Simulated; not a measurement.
Two isomers of C2H5FSi: A = `C=C(F)[SiH3]`, B = `CC[Si]F`.

Computed with an electronic-structure code on PBE0-D4/def2-TZVP structures; ΔE is electronic, products minus reactants. CCSD(T)/CBS adds triple-zeta CCSD(T) − MP2 to the extrapolated MP2 energy (def2 sets, frozen cores). DFT in def2-TZVPP. B3LYP here is the variant with VWN-RPA as its local correlation; programs differ in this. One conformer a species, not always the lowest.

Q: Which is lower in electronic energy at CCSD(T)/CBS, and by how much? (Best estimate.)

A: the program gave: B, by 157.6 kJ/mol.

Q: Give E(B) − E(A) in kJ/mol with HF/def2-TZVPP, CCSD/def2-TZVPP, ωB97M-V, B2PLYP, B3LYP-D4, CCSD(T)/def2-SVP, r2SCAN-D4. (An estimate is asked.)

A: Computed: HF/def2-TZVPP -138.0, CCSD/def2-TZVPP -157.6, ωB97M-V -161.6, B2PLYP -151.3, B3LYP-D4 -148.0, CCSD(T)/def2-SVP -142.6, r2SCAN-D4 -140.5. None reverses the order clearly.

Q: Does the order hold for the free energy at 298.15 K (harmonic terms from PBE0-D4)? (Best estimate.)

A: The calculation gave: Yes: G(B) − G(A) = -142.1 kJ/mol, for one conformer each. Modes under 60 cm⁻¹, often nearly free rotors, make the harmonic entropy too high.

Largest T1 diagnostic: 0.013.

From BLYP to BHLYP (50 % exact exchange), in def2-TZVPP and without D4, E(B) − E(A) moves by −8.4 kJ/mol. At CCSD(T), def2-SVP lies +15.0 kJ/mol from the extrapolated value and def2-TZVPP +3.2 kJ/mol.

Wall times of runs on species here (9 atoms): CCSD(T)/def2-SVP single point (2 runs), 1.8 to 2.1 s each; r2SCAN-D4/def2-TZVPP single point (2 runs), 2.6 to 4.2 s each; wB97M-V/def2-TZVPP single point (2 runs), 6 to 9.5 s each; PBE0-D4/def2-TZVP vibrational analysis (2 runs), 66 to 94 s each. They ran on 2 threads of Arm Neoverse V2 (where recorded). Some hosts were shared with other jobs. The program was a development build.
